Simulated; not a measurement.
Reactions of C₃H₉AlSi (`C=[CH][AlH][CH2][SiH3]`).

Program: an electronic-structure code. Geometries: PBE0-D4/def2-TZVP. ΔE: electronic, gas phase. CCSD(T)/CBS adds triple-zeta CCSD(T) − MP2 to the extrapolated MP2 energy (def2 sets, frozen cores). This one scheme is used for every species. Functionals use def2-TZVPP. Each species was taken in one conformer, which may not be the lowest.

| reaction | ωB97X-V (kJ/mol) |
| --- | --- |
| `C=[CH][AlH][CH2][SiH3]` + `N=CF` → `F/C=N/[SiH3]` + `C=[CH][AlH][CH3]` | -36 |
| `C=[CH][AlH][CH2][SiH3]` + `[SiH3]S` → `[SiH3][CH2][AlH][S][SiH3]` + `C=C` | -119 |
| `C=[CH][AlH][CH2][SiH3]` + H₂S → `[SiH3]CS` + `C=[CH][AlH2]` | 70 |
| `C=[CH][AlH][CH2][SiH3]` + `S[SiH]1CO1` → `[SiH3]S[SiH]1CO1` + `C=[CH][AlH][CH3]` | -49 |
| `C=[CH][AlH][CH2][SiH3]` + H₂ → `C=[CH][AlH2]` + `C[SiH3]` | -10 |
| `C=[CH][AlH][CH2][SiH3]` + H–F → `[F][AlH][CH2][SiH3]` + `C=C` | -186 |
| `C=[CH][AlH][CH2][SiH3]` → `C=[CH][AlH][CH3]` + `[SiH2]` | 257 |
| `C=[CH][AlH][CH2][SiH3]` + H–F → `C=[CH][AlH][F]` + `C[SiH3]` | -185 |
| `C=[CH][AlH][CH2][SiH3]` + `NCS` → `[SiH3]NCS` + `C=[CH][AlH][CH3]` | -38 |
| `C=[CH][AlH][CH2][SiH3]` + `O=CO` → `O=COC[SiH3]` + `C=[CH][AlH2]` | 110 |

**Question.** Give the CCSD(T)/CBS values in the same order. (Estimate.)

**Answer.** The calculation gave: -34, -123, 75, -49, -4, -182, 248, -179, -37, 118 kJ/mol.

Largest T1 diagnostic: 0.016, for `O=CO`.

Wall times of runs on species here (2 to 14 atoms): PBE0-D4/def2-TZVPP single point (22 runs), 0.05 to 7.5 s each; PBE0-D4/def2-TZVP vibrational analysis (18 runs), 0.15 s to 5.4 min each. They ran on 2 to 4 threads of various AMD EPYC, Arm Neoverse and Intel Xeon processors (where recorded). Some hosts were shared, so the times are rough. The program was a development build.
